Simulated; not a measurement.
Reaction (isomerisation): `NC1(F)N[SiH2]1` → `N[Si]1(F)CN1`

Computed with an electronic-structure code on PBE0-D4/def2-TZVP structures; ΔE is electronic, products minus reactants. CCSD(T)/CBS adds triple-zeta CCSD(T) − MP2 to the extrapolated MP2 energy (def2 sets, frozen cores). Functionals use def2-TZVPP. One conformer a species, not always the lowest.

```csv
level,ΔE (kcal/mol),difference from CCSD(T)/CBS
revPBE-D4,-65.7,9.5
PBE,-66.0,9.2
revPBE,-66.2,9.0
r2SCANh,-72.6,2.6
r2SCAN0,-73.7,1.5
RPA@PBE/def2-TZVPP,-70.4,4.8
CCSD(T)/def2-TZVPP,-73.6,1.6
SCS-MP2/def2-QZVPP,-77.2,-2.0
HF/CBS(def2),-78.0,-2.8
MP2/CBS(def2),-78.4,-3.2
CCSD(T)/CBS,-75.2,0
```

Largest T1 diagnostic among the species: 0.013.

At CCSD(T), def2-SVP lies +15.6 kcal/mol from the extrapolated value and def2-TZVPP +1.6 kcal/mol. From BLYP to BHLYP (50 % exact exchange), in def2-TZVPP and without D4, ΔE moves by −6.2 kcal/mol. Leaving LDA and LC-ωPBE aside and taking each functional with its dispersion term where it has one, the values, not all of them listed here, spread over 9.5 kcal/mol, from BHLYP-D4 to revPBE-D4. LDA lies +1.6 kcal/mol from PBE without D4.

CCSD(T)/CBS has its own doubt, a few kJ/mol and more with outer-core shells, so smaller differences from it don't rank the levels.

Wall times of runs on species here (10 atoms): revPBE-D4/def2-TZVPP single point (2 runs), 0.85 to 1.7 s each; PBE0-D4/def2-TZVP vibrational analysis (2 runs), 68 s to 2 min each. They ran on 4 threads of Intel Xeon 6975P-C or Intel Xeon Platinum 8259CL. The hosts were shared, and the program was a development build.
